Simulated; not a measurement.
Reactions of `C#CO[SiH3]`.

Isolated molecules relaxed with PBE0-D4/def2-TZVP; ΔE leaves out vibrations. CCSD(T)/CBS adds triple-zeta CCSD(T) − MP2 to the extrapolated MP2 energy (def2 sets, frozen cores). This one scheme is used for every species. For Ga outer-core shells are correlated without core-valence functions, which leaves a few kJ/mol of doubt a bond. Scalar relativity is left out up to krypton. One conformer a species, not always the lowest.

(1) Order these by ΔE at CCSD(T)/CBS, lowest first. (Estimate.)
A. `C#CO[SiH3]` → `O=C1C[SiH2]1`
B. `C#CO[SiH3]` + `C[S][GaH2]` → `[SiH3]C[S][GaH2]` + `C#CO`
C. `C#CO[SiH3]` → `C#C[SiH2]O`
D. `C#CO[SiH3]` → `[SiH3]C1=CO1`
E. `C#CO[SiH3]` + `NCS` → `C#CSCN` + `O[SiH3]`

Largest T1 diagnostic: 0.024, for `[SiH3]C1=CO1`.

## Answers

(1) C (-1.46 eV), E (-0.89 eV), A (+0.57 eV), B (+0.95 eV), D (+2.32 eV).

Wall-clock times of runs on species here: PBE0-D4/def2-TZVP vibrational analysis (8 runs), 10 s to 2.4 min each. They ran on 2 to 4 threads of Arm Neoverse V1 or Arm Neoverse V2 (where recorded). Some shared hosts; development build.
